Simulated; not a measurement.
By single points with B3LYP-D3(BJ)/def2-SVP this is an excited spin state. This state lies 0.80 eV above the relaxed state of multiplicity 1. The geometry has D3h symmetry (within 0.05 Å) and had no frequency check at the DFT level, so a distortion to lower symmetry isn't ruled out.

B3LYP has the VWN-RPA correlation part, as in Gaussian. 

bora-[2]triangulene (central B), multiplicity 3 `C1=CC2=CC=CC3=CC=CC(=C1)B23` (charge 0, multiplicity 3)

The numbers are results of B3LYP-D3(BJ)/def2-SVP, not measurements.

```
Quantity                                                Value
-----------------------------  ------------------------------
highest occupied spin orbital                        -4.64 eV
dipole moment                                          0.00 D
total energy                                     -487.2046 Ha
cost                           around 40 core-seconds (rough)
```

```xyz
22

C     -2.4501    -1.4149    -0.0001
C     -2.5122    -0.0045    -0.0012
C     -1.3352     0.7707    -0.0012
C     -1.2526     2.1777    -0.0021
C     -0.0003     2.8293    -0.0020
C      1.2522     2.1779    -0.0009
C      1.3351     0.7710     0.0001
C      2.5122    -0.0040     0.0012
C      2.4503    -1.4144     0.0021
C      1.2600    -2.1734     0.0021
C      0.0001    -1.5417     0.0010
C     -1.2596    -2.1736     0.0009
B      0.0000     0.0000    -0.0001
H     -3.3977    -1.9621    -0.0001
H     -3.4993     0.4716    -0.0020
H     -2.1586     2.7943    -0.0030
H     -0.0004     3.9236    -0.0027
H      2.1581     2.7947    -0.0009
H      3.4992     0.4723     0.0014
H      3.3981    -1.9615     0.0029
H      1.3412    -3.2663     0.0029
H     -1.3406    -3.2666     0.0017
```
Charge 0, spin multiplicity 3.
